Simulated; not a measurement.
Values are calculated unless marked as measured or tabulated.
Rg+, 110 electrons, occupied as [Rn] 5f14 7s(up 0.5, down 0.5) 6d(up 5, down 4) (fractional occupations, a model configuration).

Code: a radial shooting solver on a logarithmic mesh with Libxc functionals. Model: scalar-relativistic Kohn-Sham, BLYP, spin-polarised, spherical densities, point nucleus.

Energy parts (hartree):
total: -45925.4094
kinetic: 61416.0178
electron-nucleus: -123004.0302
Hartree: 16336.9063
exchange-correlation: -674.3032

Orbitals (lengths in bohr, moments of r in powers of bohr; r(90%) holds 90 % of the orbital's charge):
orbital  occ.  eigenvalue (hartree)  r(90%)      <r^2>
1s down     1             -6944.722  0.0189  0.0001430
1s up       1             -6944.721  0.0189  0.0001430
2s up       1             -1408.061  0.0659   0.002086
2s down     1             -1408.060  0.0659   0.002086
2p up       3             -1056.105  0.0692   0.002181
2p down     3             -1056.104  0.0692   0.002181
3s up       1             -376.1776   0.161    0.01361
3s down     1             -376.1770   0.161    0.01361
3p up       3             -282.3856   0.178    0.01640
3p down     3             -282.3851   0.178    0.01640
3d up       5             -226.0919   0.169    0.01400
3d down     5             -226.0909   0.169    0.01400
4s up       1             -106.9020   0.332    0.06091
4s down     1             -106.9009   0.332    0.06091
4p up       3             -76.63941   0.376    0.07747
4p down     3             -76.63846   0.376    0.07747
4d up       5             -55.21815   0.397    0.08359
4d down     5             -55.21701   0.397    0.08359
4f up       7             -35.17238   0.390    0.07580
4f down     7             -35.17129   0.390    0.07580
5s up       1             -27.56502   0.646     0.2360
5s down     1             -27.56245   0.646     0.2360
5p up       3             -17.55336   0.754     0.3189
5p down     3             -17.55109   0.754     0.3189
5d up       5              -9.79805   0.868     0.4115
5d down     5              -9.79584   0.868     0.4114
6s up       1              -5.07536    1.33     0.9972
6s down     1              -5.06662    1.33     0.9953
5f up       7              -2.70193    1.10     0.6219
5f down     7              -2.69781    1.10     0.6206
6p up       3              -2.45029    1.71      1.603
6p down     3              -2.43400    1.71      1.599
7s up     0.5              -0.63703    3.48      6.482
7s down   0.5              -0.62308    3.51      6.579
6d up       5              -0.59667    2.68      3.631
6d down     4              -0.57750    2.70      3.674

The highest occupied level is 6d down at -15.715 eV. The density falls to 0.001 e/bohr^3 at r = 4.07 bohr. Summed over all electrons, <r^2> = 68.94 bohr^2, which gives a Langevin (diamagnetic) susceptibility term of -54.6 x 10^-6 cm^3/mol. Spin moment in Bohr magnetons: 1.

The calculation behind this took 0.35 s of wall time on one thread (processor not recorded).
